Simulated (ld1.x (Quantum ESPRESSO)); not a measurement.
**Pseudopotential generation for W (Z = 74): ultrasoft, PBE, scalar-relativistic.**

W, ultrasoft, made with ld1.x (Quantum ESPRESSO) 7.5 (PBE, scalar-relativistic). Core [Kr] 4d10 4f14, reference 5s2 5p6 5d3 6s0 6p0 (charge +3). Waves: 5s (bound): rcut 1.35, rcutus 1.55 bohr; 6s (bound, empty): rcut 1.35, rcutus 1.55 bohr; 5p (bound): rcut 1.60, rcutus 1.75 bohr; 6p (bound, empty): rcut 1.60, rcutus 1.75 bohr; 5d (bound): rcut 1.50, rcutus 2.00 bohr; 5d channel at 1.5 Ry: rcut 1.50, rcutus 2.00 bohr. Local part: all-electron potential smoothed inside 1.25 bohr (lloc = -2). Core correction: none. Augmentation charge: PSQ, inside the norm-conserving radii.

All-electron outer shells of the reference configuration (PBE, scalar-relativistic, ld1.x):

```tsv
shell	level (eV)	outermost node (bohr)	outermost maximum (bohr)
5s	-107.96	0.53	0.96
5p	-71.83	0.57	1.09
4f	-62.26	–	0.43
5d	-31.11	0.63	1.43
6s	-28.33	1.26	2.36
6p	-20.82	1.48	2.88
```

Q: Estimate the cutoffs (Ry, on a coarse ladder) from which the occupation-weighted sum of valence levels, in a spherical-Bessel basis at the reference potential, stays within 10 and 1 mRy of its value at 400 Ry.

A: 30 Ry and 50 Ry.

Q: Does the potential have ghost states?

A: No extra level below or beside the all-electron valence levels (s, p, d, f tested).

Q: Is the overlap operator S = 1 + Σ q|β⟩⟨β| positive definite (Bessel basis up to 400 Ry)?

A: Yes: its lowest eigenvalue is 0.04 (d channel).

Test run stopped at test 1 of 7 (negative rho).

Run time: the run behind this took 1.1 s of wall time on one thread (processor not recorded).
